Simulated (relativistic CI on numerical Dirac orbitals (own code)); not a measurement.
**Slater and spin-orbit integrals, Fl XLVI**

Method of calculation: Dirac-Coulomb-Breit CI, separate exchange-only KLI orbitals for each configuration, model QED (radiative potential, 1s self-energy scaled to tabulated hydrogen-like ionisation energies up to Z = 110 and extrapolated), unscaled Slater integrals (own radial code, finite nucleus).

Slater integrals F^k, G^k are unscaled and averaged over j, outside the closed core [Kr] 4d10 4f14; ζ comes from projecting the Hamiltonian with its Breit term on Σ l·s of the shell.

- 5s2.5p6.5d: ζ(5d) = 150640 cm⁻¹; <r>(5d) = 0.4951, <r^2>(5d) = 0.2763 (bohr units).
- 5s2.5p6.5f: ζ(5f) = 29223 cm⁻¹; <r>(5f) = 0.51, <r^2>(5f) = 0.2953 (bohr units).
- 5s2.5p5.5d2: ζ(5p) = 1.5712e+06, F^2(5d,5d) = 207520, F^4(5d,5d) = 144070, F^2(5p,5d) = 212690, G^1(5p,5d) = 258550, G^3(5p,5d) = 165950, ζ(5d) = 151130 cm⁻¹; <r>(5p) = 0.4584, <r^2>(5p) = 0.2364, <r>(5d) = 0.4949, <r^2>(5d) = 0.276 (bohr units).

(1) Give the Racah parameters of the d shell in 5s2.5p5.5d2.

Averages of the first 10 configurations, taken without configuration mixing, which lowers the lowest level and can move excited configurations by several eV; other configurations of the list can lie among them:

```csv
Configuration,Parity,States,Average energy above the lowest level (eV)
5s2.5p6.5d,even,10,29.5
5s2.5p6.5f,odd,14,280.2
5s2.5p5.5d2,odd,270,332.4
5s2.5p6.5g,even,18,503.6
5s2.5p5.5d.5f,even,840,581.1
5s2.5p6.6s,even,2,367.6
5s.5p6.5d2,even,90,654.7
5s2.5p5.5d.5g,odd,1080,804.6
5s2.5p6.6p,odd,6,516.0
5s.5p6.5d.5f,odd,280,904.0
```

## Answers

(1) B = F²/49 − 5F⁴/441 = 2602 cm⁻¹ and C = 35F⁴/441 = 11434 cm⁻¹.

Time and hardware: the calculation behind this took 2.4 s of wall time on one thread of AMD EPYC 7R43 (Zen 3). The host was shared, so the time is rough.
